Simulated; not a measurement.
Results of a calculation; reference values are marked as such.
Removal energies from the thorium ion Th11+, [Xe] 4f14 5d10 6s1, by Delta-SCF beside the eigenvalue of the level emptied. Code: a radial shooting solver on a logarithmic mesh with Libxc functionals. Model: scalar-relativistic Kohn-Sham, LDA (Slater exchange, Perdew-Wang correlation), spin-polarised, spherical densities, finite nucleus; Fermi nuclear charge, rms radius of each element as measured or else 0.836 A^(1/3) + 0.57 fm. Open shells are filled with parallel spins first.

| removed from | final configuration | Delta-SCF (eV) | -eigenvalue (eV) |
|---|---|---|---|
| 6s | [Xe] 4f14 5d10 | 186.15 | 178.51 |
| 5d | [Xe] 4f14 5d9 6s1 | 246.24 | 234.68 |
| 5p | [Kr] 4d10 4f14 5s2 5p5 5d10 6s1 | 349.18 | 336.41 |
| 5s | [Kr] 4d10 4f14 5s1 5p6 5d10 6s1 | 443.69 | 429.84 |

Cost: 5 timed runs behind this took 0.35 to 0.36 s of wall time each (median 0.36 s), on one thread (processor not recorded).
